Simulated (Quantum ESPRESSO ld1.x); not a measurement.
Results of a calculation; reference values are marked as such.
These are the eigenvalues of the occupied orbitals of an atom or ion with whole-number occupations (eV). Level of theory: Dirac Kohn-Sham, revPBE, spin-unpolarised, spherical densities, point nucleus (ld1.x of Quantum ESPRESSO 7.5).

orbital  eigenvalue
1s1/2       -109837
2s1/2      -20358.7
2p1/2      -19612.0
2p3/2      -16177.2
3s1/2      -5114.12
3p1/2      -4776.27
3p3/2      -3989.50
3d3/2      -3452.69
3d5/2      -3291.34
4s1/2      -1298.64
4p1/2      -1147.71
4p3/2      -944.973
4d3/2      -704.032
4d5/2      -666.556
4f5/2      -350.538
4f7/2      -340.985
5s1/2      -299.370
5p1/2      -242.057
5p3/2      -195.748
5d3/2      -112.254
5d5/2      -105.480
6s1/2      -64.7418
6p1/2      -48.4393
6p3/2      -40.7114
5f5/2      -22.7648

Which element is it, and in what charge state? The configuration may be excited. Open shells, if any, fill j = l - 1/2 first.

Answer. Z = 90, thorium, charge +3: Th3+ in [Rn] 5f1. The list shows which subshells hold electrons but not how many an open one holds; the 1s level, -4036.4 hartree, gives Z - s = 89.8 by -(Z - s)^2/2, which with screening and relativity narrows Z to a few neighbours, and the depths of the outer levels then fix element, charge and occupations together.

Run time: the run behind this needed 2.3 s (wall time) on one thread (processor not recorded).
